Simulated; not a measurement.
Born–Oppenheimer molecular dynamics of BClH$_{5}$OP (9 atoms, charge 0, multiplicity 1). It starts at the highest image of a converged band. Of that band: Neighbouring images differ by up to 1.4 eV, so the band resolves the path poorly. A vibrational analysis at the climbing image gives one clearly imaginary mode, 1139i cm⁻¹: a first-order saddle point.

All numbers below come from RKS revPBE-D4/6-31G*.

```json
{
 "ensemble": "NVE (velocity Verlet)",
 "time step": "0.5 fs",
 "steps asked": "200",
 "starting velocities drawn for": "300 K",
 "seed": "10291"
}
```

Frames 5 fs apart, positions in Å, forces in eV/Å.

Velocities at 30 fs (Å/ps):

```
B 5.53 1.53 -2.06
O -2.06 1.46 -0.46
H -2.70 -5.21 -1.94
Cl -0.53 1.18 1.07
H -19.16 -2.58 13.38
P 1.58 -1.61 -0.33
H -9.56 10.07 -23.35
H -16.48 -16.05 11.71
H -8.76 -18.00 2.05
```

```xyz
9
Properties=species:S:1:pos:R:3:forces:R:3 time_fs=30 energy_less_start_eV=0.107 T=183
B 0.187 0.247 0.189 -0.10 0.59 0.03
O -0.132 -0.363 1.606 0.12 0.58 0.36
H -1.083 -0.458 1.815 -0.29 0.06 -0.22
Cl 1.742 -0.433 -0.286 0.85 -0.55 -0.53
H -0.678 0.300 -0.652 -0.12 0.01 0.36
P 0.638 2.377 1.024 0.31 -0.51 0.04
H 1.860 2.400 0.257 -0.44 0.00 0.21
H -0.255 2.853 0.050 -0.25 0.25 -0.33
H 0.141 0.830 1.738 -0.07 -0.44 0.08
9
Properties=species:S:1:pos:R:3:forces:R:3 time_fs=35 energy_less_start_eV=-0.040 T=344
B 0.210 0.264 0.178 -0.55 1.40 -0.15
O -0.142 -0.352 1.608 -0.36 -0.17 0.81
H -1.110 -0.473 1.774 0.16 0.12 -0.25
Cl 1.743 -0.429 -0.282 1.04 -0.78 -0.75
H -0.762 0.284 -0.544 0.24 -0.08 0.02
P 0.646 2.367 1.021 -0.79 -0.64 -0.59
H 1.769 2.453 0.160 0.07 0.10 -0.12
H -0.355 2.805 0.080 0.28 0.22 0.18
H 0.087 0.678 1.782 -0.09 -0.18 0.86
9
Properties=species:S:1:pos:R:3:forces:R:3 time_fs=40 energy_less_start_eV=-0.343 T=679
B 0.223 0.312 0.166 -0.03 1.76 0.90
O -0.158 -0.346 1.620 -0.18 -0.46 0.62
H -1.129 -0.467 1.678 -0.18 -0.07 -0.04
Cl 1.750 -0.431 -0.284 0.75 -0.71 -0.75
H -0.806 0.252 -0.439 0.05 -0.06 -0.58
P 0.649 2.352 1.015 -0.77 -0.97 -1.18
H 1.681 2.530 0.047 0.09 0.15 0.07
H -0.404 2.815 0.139 0.20 0.30 0.29
H 0.029 0.544 2.030 0.06 0.04 0.68
9
Properties=species:S:1:pos:R:3:forces:R:3 time_fs=45 energy_less_start_eV=-0.646 T=1014
B 0.234 0.397 0.171 0.04 1.17 0.98
O -0.177 -0.345 1.645 -0.42 0.78 1.48
H -1.158 -0.467 1.576 0.31 0.01 0.21
Cl 1.762 -0.437 -0.291 0.13 -0.26 -0.42
H -0.815 0.209 -0.445 0.59 0.16 -0.10
P 0.647 2.329 0.999 0.04 -1.09 -1.36
H 1.610 2.640 -0.045 -0.17 0.03 0.48
H -0.418 2.901 0.257 -0.32 0.42 0.02
H -0.029 0.380 2.376 -0.21 -1.23 -1.30
9
Properties=species:S:1:pos:R:3:forces:R:3 time_fs=50 energy_less_start_eV=-0.762 T=1141
B 0.248 0.507 0.197 0.96 -0.21 0.29
O -0.202 -0.339 1.682 -0.32 -0.79 -0.61
H -1.151 -0.474 1.516 -0.38 -0.17 0.23
Cl 1.776 -0.444 -0.300 -0.39 0.40 0.06
H -0.709 0.202 -0.482 -0.02 0.26 0.14
P 0.644 2.298 0.974 -0.71 0.30 -0.54
H 1.517 2.759 -0.046 0.28 0.01 -0.11
H -0.475 3.063 0.399 0.35 -0.39 0.35
H -0.107 0.035 2.576 0.24 0.60 0.19
9
Properties=species:S:1:pos:R:3:forces:R:3 time_fs=55 energy_less_start_eV=-0.418 T=761
B 0.281 0.610 0.229 0.81 -2.53 -1.05
O -0.233 -0.343 1.717 -0.76 -0.45 0.37
H -1.186 -0.511 1.519 0.30 -0.04 0.31
Cl 1.787 -0.449 -0.309 -0.59 0.89 0.41
H -0.607 0.252 -0.491 -0.53 0.19 0.19
P 0.637 2.271 0.944 0.59 2.41 0.82
H 1.472 2.874 -0.053 0.06 -0.27 0.05
H -0.473 3.148 0.607 0.02 -0.57 0.00
H -0.145 -0.195 2.708 0.11 0.36 -1.10
9
Properties=species:S:1:pos:R:3:forces:R:3 time_fs=60 energy_less_start_eV=-0.134 T=447
B 0.330 0.658 0.236 -0.18 -4.05 -2.13
O -0.274 -0.354 1.750 0.08 -0.24 -0.07
H -1.204 -0.566 1.582 -0.43 -0.12 0.00
Cl 1.794 -0.449 -0.315 -0.71 1.07 0.49
H -0.614 0.346 -0.451 -0.22 0.01 0.30
P 0.634 2.261 0.921 2.00 3.29 2.01
H 1.446 2.931 -0.052 -0.07 -0.24 0.06
H -0.479 3.115 0.814 -0.66 -0.10 -0.39
H -0.138 -0.345 2.725 0.20 0.39 -0.27
9
Properties=species:S:1:pos:R:3:forces:R:3 time_fs=65 energy_less_start_eV=-0.308 T=639
B 0.377 0.623 0.201 -0.69 -2.12 -1.14
O -0.317 -0.369 1.777 -0.42 -0.28 -0.53
H -1.259 -0.635 1.660 0.42 0.15 0.17
Cl 1.796 -0.441 -0.319 -0.57 0.69 0.25
H -0.678 0.436 -0.352 0.04 -0.43 -0.12
P 0.645 2.276 0.913 0.71 1.94 2.23
H 1.411 2.945 -0.051 0.06 0.30 -0.44
H -0.598 3.032 0.931 0.35 -0.46 -0.58
H -0.090 -0.391 2.725 0.10 0.21 0.17
9
Properties=species:S:1:pos:R:3:forces:R:3 time_fs=70 energy_less_start_eV=-0.407 T=749
B 0.407 0.542 0.142 -1.54 0.87 0.38
O -0.363 -0.388 1.799 1.17 0.08 0.90
H -1.283 -0.690 1.774 -0.27 -0.04 0.18
Cl 1.794 -0.429 -0.320 0.29 -0.30 -0.22
H -0.727 0.430 -0.280 0.41 -0.58 -0.47
P 0.663 2.305 0.921 0.87 0.00 0.83
H 1.370 3.005 -0.129 -0.54 -0.08 0.10
H -0.663 2.861 0.912 0.19 0.01 -0.58
H -0.012 -0.386 2.742 -0.59 0.05 -1.13
9
Properties=species:S:1:pos:R:3:forces:R:3 time_fs=75 energy_less_start_eV=-0.398 T=739
B 0.406 0.478 0.089 -1.36 2.31 1.24
O -0.399 -0.407 1.823 -0.56 -0.25 -1.34
H -1.319 -0.735 1.919 0.28 0.18 -0.07
Cl 1.795 -0.418 -0.323 1.26 -1.11 -0.50
H -0.699 0.294 -0.316 -0.02 -0.31 -0.61
P 0.687 2.335 0.936 0.06 -1.03 -0.07
H 1.223 3.053 -0.199 -0.25 -0.21 0.04
H -0.686 2.688 0.761 -0.05 0.30 -0.16
H -0.004 -0.369 2.683 0.64 0.13 1.48
9
Properties=species:S:1:pos:R:3:forces:R:3 time_fs=80 energy_less_start_eV=-0.236 T=561
B 0.373 0.461 0.061 -0.88 1.59 0.73
O -0.434 -0.428 1.840 1.06 0.03 1.72
H -1.333 -0.755 2.061 0.13 0.17 -0.20
Cl 1.804 -0.415 -0.330 1.18 -0.94 -0.26
H -0.655 0.093 -0.478 0.25 0.43 0.10
P 0.710 2.357 0.951 -1.75 -1.27 -1.00
H 1.023 3.055 -0.263 0.42 -0.17 -0.15
H -0.701 2.580 0.583 0.43 0.25 0.67
H 0.049 -0.329 2.736 -0.83 -0.10 -1.61
9
Properties=species:S:1:pos:R:3:forces:R:3 time_fs=85 energy_less_start_eV=-0.002 T=303
B 0.324 0.479 0.050 0.71 0.47 0.22
O -0.460 -0.450 1.868 -0.48 -0.31 -2.00
H -1.338 -0.742 2.153 -0.40 0.01 -0.08
Cl 1.820 -0.418 -0.337 0.37 -0.28 0.16
H -0.571 -0.010 -0.624 -0.19 0.84 0.50
P 0.722 2.370 0.958 -1.38 -1.30 -1.76
H 0.915 3.011 -0.345 0.64 -0.32 0.32
H -0.645 2.537 0.551 -0.48 0.45 0.81
H 0.034 -0.287 2.647 1.22 0.45 1.83
```

Of the whole run (100 fs, mean temperature of the second half 611 K): The conserved energy stayed within 0.14 meV per atom of its start (net change -0.0013 meV per atom), so the integration is sound. The kinetic energy rose, since the run started high on the potential surface and went downhill. It ends in pieces (BClH3P + H2O), so much of that is their flight and rotation, not heat. A run of 0.1 ps of so small a system gives no equilibrium averages. The orbitals stay closed-shell, which can raise the energy where a bond breaks towards radicals; this wasn't checked here.

The run took 9.5 min on 1 thread of Arm Neoverse V1, with other jobs on the host, peak memory 0.12 GiB.
